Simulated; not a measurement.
Task: Numerical settings for the mendelevium ion Md+, [Rn] 5f13 7s1. Method: scalar-relativistic Kohn-Sham, LDA (Slater exchange, Perdew-Wang correlation), spin-polarised, spherical densities, finite nucleus; open shells are filled with parallel spins first (spin-orbit coupling, left out, can overturn this in heavy ions); Fermi nuclear charge, rms radius 5.89 fm (estimated from 0.836 A^(1/3) + 0.57 fm); computed with a radial shooting solver on a logarithmic mesh with Libxc functionals. The defaults (mesh step 0.008 in ln r, mesh end at 40 bohr or more with all orbitals vanishing there, Anderson mixing 0.5 over 9 steps, residual threshold near 1e-9 with the energy settled to 1e-9 hartree or 1e-11 of itself, here a cap of 66 iterations) give E = -35591.173 hartree and 7s at -10.288 eV in 16 iterations. Run on one thread of a shared host, so times are rough (Intel(R) Xeon(R) Platinum 8488C): 0.44 s of CPU time, 0.44 s wall, 16 iterations on 2398 mesh points. One setting is changed at a time: mesh step in ln r 0.003; mesh step in ln r 0.012; mesh step in ln r 0.02; mesh end (bohr) 1; mesh end (bohr) 20; residual threshold 1e-16; residual threshold 0.001; mixing 1; linear mixing, mixing 0.2; linear mixing, mixing 0.8; mixing history 3; iteration cap 2. Which runs fail to converge, and which converge to a wrong energy?

Result: Not converged within the cap: residual threshold 1e-16; linear mixing, mixing 0.2; linear mixing, mixing 0.8; iteration cap 2. Settled on a wrong energy, with an occupied level pushed above zero by the early mesh end: mesh end (bohr) 1 (+414 hartree). Apart from these: no run marked as converged misses the energy by more than 1 mhartree.
